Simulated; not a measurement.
The numbers below are computed, except where a source is named.
Species: Es II. Configuration: [Rn] 5f8 6d1 7s1 7p2 (not the ground configuration).

Level of theory: non-relativistic Kohn-Sham, BLYP, spin-polarised, spherical densities, point nucleus; open shells are filled with parallel spins first (spin-orbit coupling, left out, can overturn this in heavy ions); relativity is left out, which matters for an element this heavy (a radial shooting solver on a logarithmic mesh with Libxc functionals).

Energy parts (eV):
total: -831264.68
kinetic: 831137.60
electron-nucleus: -1969669.55
Hartree: 320631.48
exchange-correlation: -13364.21

Orbitals (lengths in bohr, moments of r in powers of bohr; <r^-3> diverges for s and p1/2; r(max) is where P^2 peaks):
[
 {"orbital": "1s up", "occ.": "1", "eigenvalue (eV)": "-117025.3", "r(max)": "0.01014", "<1/r>": "98.44", "<r^-3>": "-"},
 {"orbital": "1s down", "occ.": "1", "eigenvalue (eV)": "-117025.3", "r(max)": "0.01014", "<1/r>": "98.44", "<r^-3>": "-"},
 {"orbital": "2s up", "occ.": "1", "eigenvalue (eV)": "-20625.23", "r(max)": "0.05475", "<1/r>": "23.42", "<r^-3>": "-"},
 {"orbital": "2s down", "occ.": "1", "eigenvalue (eV)": "-20625.07", "r(max)": "0.05475", "<1/r>": "23.42", "<r^-3>": "-"},
 {"orbital": "2p up", "occ.": "3", "eigenvalue (eV)": "-20006.97", "r(max)": "0.04233", "<1/r>": "23.47", "<r^-3>": "35390"},
 {"orbital": "2p down", "occ.": "3", "eigenvalue (eV)": "-20006.87", "r(max)": "0.04233", "<1/r>": "23.47", "<r^-3>": "35390"},
 {"orbital": "3s up", "occ.": "1", "eigenvalue (eV)": "-5344.839", "r(max)": "0.1473", "<1/r>": "9.282", "<r^-3>": "-"},
 {"orbital": "3s down", "occ.": "1", "eigenvalue (eV)": "-5343.498", "r(max)": "0.1473", "<1/r>": "9.283", "<r^-3>": "-"},
 {"orbital": "3p up", "occ.": "3", "eigenvalue (eV)": "-5037.279", "r(max)": "0.1378", "<1/r>": "9.252", "<r^-3>": "8140"},
 {"orbital": "3p down", "occ.": "3", "eigenvalue (eV)": "-5036.040", "r(max)": "0.1378", "<1/r>": "9.253", "<r^-3>": "8142"},
 {"orbital": "3d up", "occ.": "5", "eigenvalue (eV)": "-4462.214", "r(max)": "0.1070", "<1/r>": "9.212", "<r^-3>": "1494"},
 {"orbital": "3d down", "occ.": "5", "eigenvalue (eV)": "-4461.282", "r(max)": "0.1070", "<1/r>": "9.213", "<r^-3>": "1494"},
 {"orbital": "4s up", "occ.": "1", "eigenvalue (eV)": "-1419.810", "r(max)": "0.3181", "<1/r>": "4.267", "<r^-3>": "-"},
 {"orbital": "4s down", "occ.": "1", "eigenvalue (eV)": "-1419.271", "r(max)": "0.3182", "<1/r>": "4.267", "<r^-3>": "-"},
 {"orbital": "4p up", "occ.": "3", "eigenvalue (eV)": "-1274.069", "r(max)": "0.3141", "<1/r>": "4.195", "<r^-3>": "2180"},
 {"orbital": "4p down", "occ.": "3", "eigenvalue (eV)": "-1273.493", "r(max)": "0.3141", "<1/r>": "4.196", "<r^-3>": "2180"},
 {"orbital": "4d up", "occ.": "5", "eigenvalue (eV)": "-1001.241", "r(max)": "0.3005", "<1/r>": "4.057", "<r^-3>": "371.3"},
 {"orbital": "4d down", "occ.": "5", "eigenvalue (eV)": "-1000.556", "r(max)": "0.3006", "<1/r>": "4.057", "<r^-3>": "371.3"},
 {"orbital": "4f up", "occ.": "7", "eigenvalue (eV)": "-620.3226", "r(max)": "0.2511", "<1/r>": "3.847", "<r^-3>": "99.73"},
 {"orbital": "4f down", "occ.": "7", "eigenvalue (eV)": "-619.2689", "r(max)": "0.2512", "<1/r>": "3.848", "<r^-3>": "99.72"},
 {"orbital": "5s up", "occ.": "1", "eigenvalue (eV)": "-334.2900", "r(max)": "0.6409", "<1/r>": "2.033", "<r^-3>": "-"},
 {"orbital": "5s down", "occ.": "1", "eigenvalue (eV)": "-330.0956", "r(max)": "0.6399", "<1/r>": "2.038", "<r^-3>": "-"},
 {"orbital": "5p up", "occ.": "3", "eigenvalue (eV)": "-274.9520", "r(max)": "0.6563", "<1/r>": "1.947", "<r^-3>": "557.9"},
 {"orbital": "5p down", "occ.": "3", "eigenvalue (eV)": "-270.6508", "r(max)": "0.6551", "<1/r>": "1.951", "<r^-3>": "561.3"},
 {"orbital": "5d up", "occ.": "5", "eigenvalue (eV)": "-169.4439", "r(max)": "0.6928", "<1/r>": "1.756", "<r^-3>": "81.64"},
 {"orbital": "5d down", "occ.": "5", "eigenvalue (eV)": "-164.9765", "r(max)": "0.6913", "<1/r>": "1.760", "<r^-3>": "82.11"},
 {"orbital": "5f up", "occ.": "7", "eigenvalue (eV)": "-43.5047", "r(max)": "0.7958", "<1/r>": "1.349", "<r^-3>": "13.71"},
 {"orbital": "5f down", "occ.": "1", "eigenvalue (eV)": "-39.1819", "r(max)": "0.7948", "<1/r>": "1.340", "<r^-3>": "13.58"},
 {"orbital": "6s up", "occ.": "1", "eigenvalue (eV)": "-61.6044", "r(max)": "1.337", "<1/r>": "0.8947", "<r^-3>": "-"},
 {"orbital": "6s down", "occ.": "1", "eigenvalue (eV)": "-58.8474", "r(max)": "1.347", "<1/r>": "0.8827", "<r^-3>": "-"},
 {"orbital": "6p up", "occ.": "3", "eigenvalue (eV)": "-43.6964", "r(max)": "1.443", "<1/r>": "0.8065", "<r^-3>": "99.02"},
 {"orbital": "6p down", "occ.": "3", "eigenvalue (eV)": "-41.3263", "r(max)": "1.457", "<1/r>": "0.7938", "<r^-3>": "94.74"},
 {"orbital": "6d up", "occ.": "1", "eigenvalue (eV)": "-17.2334", "r(max)": "1.798", "<1/r>": "0.5947", "<r^-3>": "8.911"},
 {"orbital": "6d down", "occ.": "0", "eigenvalue (eV)": "-15.5161", "r(max)": "1.822", "<1/r>": "0.5876", "<r^-3>": "8.540"},
 {"orbital": "7s up", "occ.": "1", "eigenvalue (eV)": "-12.3942", "r(max)": "3.148", "<1/r>": "0.3608", "<r^-3>": "-"},
 {"orbital": "7p up", "occ.": "2", "eigenvalue (eV)": "-8.5090", "r(max)": "3.624", "<1/r>": "0.3088", "<r^-3>": "13.36"}
]

The highest occupied level is 7p up at -8.509 eV. The configuration is held as typed, so some empty levels lie below it. The spin density at the nucleus is 17.86 e/bohr^3 (1s -0.01, 2s -0.57, 3s -1.17, 4s -0.07, 5s -3.61, 6s 4.42, 7s 18.88). Summed over all electrons, <r^2> = 99.98 bohr^2, which gives a Langevin (diamagnetic) susceptibility term of -79.2 x 10^-6 cm^3/mol. The density falls to 0.001 e/bohr^3 at r = 5.37 bohr.

Time and hardware: the calculation behind this took 0.34 s of wall time on one thread (processor not recorded).
